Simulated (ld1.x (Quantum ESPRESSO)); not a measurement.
Configuration tests for Po (TM)

* Element: Po (Z = 84)
* Generator: ld1.x (Quantum ESPRESSO) 7.5
* Type: norm-conserving Troullier–Martins (Kleinman–Bylander form)
* Functional: PBE
* Relativity: scalar-relativistic
* Frozen core: [Xe] 4f14 5d10
* Valence charge: 6
* Reference configuration: 6s1.5 6p4.5
* Partial waves: 6s (bound): rc 1.85 bohr; 6p (bound): rc 1.80 bohr
* Local potential: all-electron potential smoothed inside 1.40 bohr (lloc = -1)
* Core correction: none

Energies are relative to the spin-unpolarised reference configuration 6s1.5 6p4.5; without spin polarisation the order of configurations can differ from experiment.

```tsv
valence configuration	charge	ΔE all-electron (eV)	error AE − PS (meV)
6s2 6p4	0	-5.687	+6.4
6s2 6p3	+1	3.523	+8.1
6s2 6p2	+2	20.518	-2.4
6s1 6p5	0	5.769	+5.0
6s2 6p3.5	+0.5	-2.001	+8.4
6s1 6p4	+1	15.678	-11
```

Task: What are ΔE and the potential's error for 6s2 6p4.3?

Result: ΔE = -7.071 eV all-electron; the error (AE − PS) is +4.9 meV.

Note: ghost states, extra bound levels that the all-electron valence spectrum of the same l lacks: s at -178.8 eV, p at -47.7 eV, d at -36.1 eV. A true bound ghost makes a file unfit for plane-wave use.

The calculation behind this took 1.7 s of wall time on one thread (processor not recorded).
